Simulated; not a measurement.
Reactions of CH₅GeIO, SMILES `C[O][GeH2][I]`.

Gas-phase electronic energies from the program, PBE0-D4/def2-TZVP geometries. CCSD(T)/CBS adds triple-zeta CCSD(T) − MP2 to the extrapolated MP2 energy (def2 sets, frozen cores). This one scheme is used for every species, atoms too. Open shells (•) are unrestricted, without spin–orbit coupling. Spin–orbit coupling would lower the free atoms: a little for C, O; clearly for Ge; strongly for I. def2 core potentials past Kr. For Ge, I outer-core shells are correlated without core-valence functions, so the limit isn't a true one: a few kJ/mol of doubt a bond, and 10 to 20 or more in all where bonds break to atoms. Scalar relativity is left out up to krypton. One conformer a species, not always the lowest.

| reaction | CCSD/CBS(def2) (kJ/mol) | MP2/CBS(def2) (kJ/mol) |
| --- | --- | --- |
| `C[O][GeH2][I]` → `[CH2]` (triplet) + `[OH][GeH2][I]` | 362 | 381 |
| `C[O][GeH2][I]` → C• + Ge• + 5 H• + I• + O• | 2846 | 2930 |
| `C[O][GeH2][I]` + HCl → `C[O][GeH2][Cl]` + HI | 10 | 16 |
| `C[O][GeH2][I]` + `C[Si](C)(C)C` → `C[O][GeH2][CH2][Si](C)(C)C` + HI | 81 | 83 |
| `C[O][GeH2][I]` + HI → `[I][GeH2][I]` + CH₃OH | -61 | -68 |
| `C[O][GeH2][I]` + `N[SiH2]I` → `[I][GeH2][I]` + `CO[SiH2]N` | -72 | -71 |
| `C[O][GeH2][I]` → `[GeH3][I]` + `C=O` | 129 | 141 |
| `C[O][GeH2][I]` + HCl → `[Cl][GeH2][I]` + CH₃OH | -46 | -46 |
| `C[O][GeH2][I]` → `[GeH2][I]`• + `C[O]`• | 383 | 433 |
| `C[O][GeH2][I]` + H–F → `[F][GeH2][I]` + CH₃OH | -28 | -22 |

(1) Give the CCSD(T)/CBS values in the same order. (An estimate is asked.)

Largest T1 diagnostic: 0.019, for `C[O]`•.

Results:

(1) Computed: 373, 2891, 11, 77, -60, -71, 130, -44, 394, -26 kJ/mol.

Wall-clock times of runs on species here (2 to 24 atoms): PBE0-D4/def2-TZVP relaxation (19 runs), 0.65 to 76 s each on 2 to 6 threads, plus one NVIDIA H100 GPU for 3 of the runs; PBE0-D4/def2-TZVP vibrational analysis (16 runs), 1.2 s to 6.6 min each on 2 to 4 threads. They ran on various AMD EPYC, Arm Neoverse and Intel Xeon processors (where recorded). Some hosts and some GPUs were shared, so the times are rough. The program was a development build.
